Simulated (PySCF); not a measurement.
NICS in isomers of C7H8N2O.

NICS = −σ at a ghost point: NICS(0) at the centroid of the ring atoms, NICS(1) 1 Å to either side along the normal of their mean plane, zz for the tensor component along that normal. Level: GIAO PBE0/pcSseg-1 (PySCF, non-relativistic, gas phase) on the GFN2-xTB geometries, one conformer each. Atom numbers follow the mapped SMILES.

Question: Order these rings by mean NICS(1)zz, lowest (most negative) first (ppm).
A. ring C4–C5–C6–N7–N8–C9 in `[CH3:1][C:2](=[O:3])[c:4]1[cH:5][cH:6][n:7][n:8][c:9]1[CH3:10]`
B. ring C3–C4–C5–N6–N7 in `[O:1]=[CH:2][c:3]1[cH:4][cH:5][n:6][n:7]1[CH:8]1[CH2:9][CH2:10]1`
C. ring N4–N5–C6–C7–C8 in `[CH2:1]=[CH:2][CH2:3][n:4]1[n:5][cH:6][cH:7][c:8]1[CH:9]=[O:10]`
D. ring C2–C3–C4–C7–N8 in `[CH3:1][C@@H:2]1[CH:3]=[C:4]([C:5]#[N:6])[CH2:7][N:8]1[CH:9]=[O:10]`
E. ring C3–N4–N5–C6–O10 in `[CH2:1]=[CH:2][c:3]1[n:4][n:5][c:6]([CH:7]2[CH2:8][CH2:9]2)[o:10]1`
F. ring C2–C6–C7 in `[CH3:1][C@@:2]1([C:3]([NH2:4])=[O:5])[CH:6]=[C:7]1[CH2:8][C:9]#[N:10]`

Answer: C (-29.8), B (-28.3), A (-26.8), E (-24.0), F (-17.5), D (-2.1).

```
                 SMILES                                                       ring  NICS(0)  NICS(1)  NICS(1)zz  HOMA  rms pucker (Å)  ring atoms with four or more neighbours
         C=CCn1nccc1C=O        5-membered ring with 2 N; formal bonds all aromatic    -12.5    -11.9      -29.8  0.98            0.00                                        0
        O=Cc1ccnn1C1CC1        5-membered ring with 2 N; formal bonds all aromatic    -12.2    -11.7      -28.3  0.98            0.00                                        0
        CC(=O)c1ccnnc1C        6-membered ring with 2 N; formal bonds all aromatic     -5.8    -11.3      -26.8  0.96            0.01                                        0
      C=Cc1nnc(C2CC2)o1  5-membered ring with 2 N and O; formal bonds all aromatic     -8.8     -9.8      -24.0  0.40            0.00                                        0
C[C@@]1(C(N)=O)C=C1CC#N     3-membered carbocycle; formal bonds 1 double, 2 single    -32.6     -7.3      -17.5     –            0.00                                        1
 C[C@@H]1C=C(C#N)CN1C=O    5-membered ring with N; formal bonds 1 double, 4 single     -4.5     -2.8       -2.1     –            0.03                                        2
```

NICS(0) gives another order. The isotropic NICS(1) gives the same order. Over the 4 rings with a HOMA value its correlation coefficient with NICS(1)zz is -0.89. HOMA uses Krygowski's 1993 parameters; it is left out where a ring has a four-coordinate atom, a triple bond, no multiple bond or a kind of bond without parameters. NICS(1) and NICS(1)zz are means over the two faces.

Timing: 6 timed runs behind this (PBE0/pcSseg-1 NMR shielding; inputs of 18 atoms) took 32 s to 2.2 min of wall time each (median 41 s), on one thread of Arm Neoverse V1 or Arm Neoverse V2 (where recorded). Some machines were shared with other jobs.
